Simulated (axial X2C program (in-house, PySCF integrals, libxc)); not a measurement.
# Outer orbitals of LvH at 2.017 Å, r2SCAN0

All values were computed with an axial X2C code built on PySCF integrals. Spin-free means the one-electron spin-free X2C Hamiltonian; two-component (2c) means X2C with spin–orbit coupling and atomic mean-field two-electron Coulomb and Gaunt terms, so the difference of the two also holds small scalar two-electron terms. Basis: Lv dyall-cv3z [14s16p11d8f1g], H dyall-v3z [6s2p1d] (cores contracted in-house); Gaussian nuclei, density fitting, unrestricted open shells. Masses: Lv 293 u (mass number), H 1.008 u.

The distance is close to the 2c PBE0 minimum; the highest filled and lowest empty levels are listed.

Spin-free orbitals, state M_S = 1/2, Λ = 1 (beyond evenly filled blocks: π+α, π+β, π-α) (Löwdin shares):

```json
{"symmetry": "σα", "occupied": "yes", "ε (eV)": "-28.80", "atomic character": "99% Lv d"}
{"symmetry": "σβ", "occupied": "yes", "ε (eV)": "-28.73", "atomic character": "98% Lv d"}
{"symmetry": "π-α", "occupied": "yes", "ε (eV)": "-28.71", "atomic character": "100% Lv d"}
{"symmetry": "π+α", "occupied": "yes", "ε (eV)": "-28.71", "atomic character": "100% Lv d"}
{"symmetry": "π+β", "occupied": "yes", "ε (eV)": "-28.62", "atomic character": "100% Lv d"}
{"symmetry": "δ+α", "occupied": "yes", "ε (eV)": "-28.61", "atomic character": "100% Lv d"}
{"symmetry": "δ-α", "occupied": "yes", "ε (eV)": "-28.61", "atomic character": "100% Lv d"}
{"symmetry": "π-β", "occupied": "yes", "ε (eV)": "-28.58", "atomic character": "100% Lv d"}
{"symmetry": "δ+β", "occupied": "yes", "ε (eV)": "-28.49", "atomic character": "100% Lv d"}
{"symmetry": "δ-β", "occupied": "yes", "ε (eV)": "-28.40", "atomic character": "100% Lv d"}
{"symmetry": "σα", "occupied": "yes", "ε (eV)": "-23.73", "atomic character": "92% Lv s, 5% H s, 2% H p"}
{"symmetry": "σβ", "occupied": "yes", "ε (eV)": "-22.89", "atomic character": "92% Lv s, 5% H s, 2% H p"}
{"symmetry": "σβ", "occupied": "yes", "ε (eV)": "-9.25", "atomic character": "53% H s, 42% Lv p, 2% Lv d"}
{"symmetry": "σα", "occupied": "yes", "ε (eV)": "-9.23", "atomic character": "49% Lv p, 47% H s"}
{"symmetry": "π+α", "occupied": "yes", "ε (eV)": "-6.77", "atomic character": "99% Lv p"}
{"symmetry": "π-α", "occupied": "yes", "ε (eV)": "-6.77", "atomic character": "99% Lv p"}
{"symmetry": "π+β", "occupied": "yes", "ε (eV)": "-5.72", "atomic character": "98% Lv p"}
{"symmetry": "π-β", "occupied": "no", "ε (eV)": "-3.91", "atomic character": "98% Lv p"}
{"symmetry": "σα", "occupied": "no", "ε (eV)": "-1.51", "atomic character": "37% Lv p, 35% H s, 9% Lv d"}
{"symmetry": "σβ", "occupied": "no", "ε (eV)": "-1.38", "atomic character": "43% Lv p, 30% H s, 9% Lv d"}
{"symmetry": "σα", "occupied": "no", "ε (eV)": "2.12", "atomic character": "45% Lv s, 23% H s, 20% Lv d"}
```

Spinors with spin–orbit coupling (state Ω = 3/2):

```tsv
ω	occupied	ε (eV)	atomic character	λ mixture
-1/2	yes	-30.82	100% Lv d	60% π, 40% σ
1/2	yes	-30.82	100% Lv d	59% π, 41% σ
-3/2	yes	-30.77	100% Lv d	80% δ, 20% π
3/2	yes	-30.75	100% Lv d	79% δ, 21% π
-1/2	yes	-25.31	99% Lv d	60% σ, 40% π
1/2	yes	-25.31	99% Lv d	59% σ, 41% π
5/2	yes	-25.26	100% Lv d	100% δ
3/2	yes	-25.25	100% Lv d	79% π, 21% δ
-3/2	yes	-25.21	100% Lv d	80% π, 20% δ
-5/2	yes	-25.12	100% Lv d	100% δ
1/2	yes	-22.90	93% Lv s, 4% H s, 2% H p	100% σ
-1/2	yes	-22.37	93% Lv s, 4% H s, 2% H p	100% σ
-1/2	yes	-11.81	90% Lv p, 8% H s	60% π, 40% σ
1/2	yes	-11.52	87% Lv p, 11% H s	50% π, 50% σ
-1/2	yes	-6.96	48% Lv p, 47% H s, 2% Lv d	71% σ, 29% π
1/2	yes	-6.73	49% Lv p, 45% H s, 3% Lv d	65% σ, 35% π
3/2	yes	-4.98	98% Lv p	100% π
-3/2	no	-2.22	98% Lv p	100% π
1/2	no	-0.94	49% Lv p, 27% H s, 10% Lv s	86% σ, 14% π
-1/2	no	-0.77	48% Lv p, 28% H s, 8% Lv s	86% σ, 14% π
1/2	no	1.85	67% Lv p, 19% Lv s, 7% H s	56% σ, 44% π
```

**Question.** How does the gap between the highest filled and lowest empty level change from the spin-free to the 2c table?

**Answer.** From 1.81 to 2.76 eV at r2SCAN0, a change of 0.95 eV.

Mulliken charges and populations of the two-component result (they depend on the basis, above all on diffuse functions):

Lv 0.29 e (s 13.97 p 33.72 d 40.01 f 28.01), H -0.29 e (s 1.27 p 0.03). ⟨Lz⟩ = 0.96 ħ and ⟨Sz⟩ = 0.54 ħ (0.53 and 0.01 on the two atoms), which add up to Ω.

The state is one determinant whose occupation by symmetry is held fixed; it was picked as the lowest of a PBE0 search that is not exhaustive. Density functionals use the spin component along the axis (collinear). The functionals have no current-density term, which raises determinants with orbital currents, atoms included. The determinant is spin-polarised beyond a pure state at some levels (its spin-free form has ⟨S²⟩ too high), which makes Re and μ there less reliable.

Timing: 3 timed runs behind this (inputs of 2 atoms) took 14 to 34 s of wall time each, on one thread of Intel Xeon at 2.3 GHz. The hosts were shared, so the times are rough.
